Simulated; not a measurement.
Polarisabilities and homonuclear dispersion coefficients (atomic units). All-electron calculation, scalar-relativistic Kohn-Sham, exchange-only LDA, spin-polarised, spherical densities, finite nucleus; open shells are filled with parallel spins first (spin-orbit coupling, left out, can overturn this in heavy ions); Fermi nuclear charge, rms radius of each element as measured or else 0.836 A^(1/3) + 0.57 fm. Program: a radial shooting solver on a logarithmic mesh with Libxc functionals. Response by self-consistent Sternheimer equations with the Hartree and adiabatic exchange-only LDA kernel, the relativistic mass of each level held fixed and spin-orbit coupling left out. For heavy and open-shell atoms this level of theory can miss by tens of per cent. "Uncoupled" leaves out the induced potential. Quadrupole and octupole values are given only where no p, d or f shell is open.

| species | configuration | alpha1 (bohr^3) | alpha1, uncoupled | alpha2 (bohr^5) | alpha3 (bohr^7) | C6 | C8 | recommended alpha1 |
|---|---|---|---|---|---|---|---|---|
| Au2+ | [Xe] 4f14 5d9 | 9.233 | 15.36 | - | - | 61.20 | - | - |
| Lr3+ | [Rn] 5f14 | 6.071 | 13.49 | 11.93 | 92.65 | 41.65 | 458.3 | - |
| V | [Ar] 3d3 4s2 | 96.80 | 179.0 | - | - | 1035 | - | 87 +/- 10 |
| Co2+ | [Ar] 3d7 | 4.021 | 5.089 | - | - | 11.61 | - | - |

Recommended values: Schwerdtfeger and Nagle, table of static dipole polarisabilities (2023 update), measured or computed.

Time and hardware: 4 timed runs behind this took 0.75 to 2.2 s of wall time each, on one thread (processor not recorded).
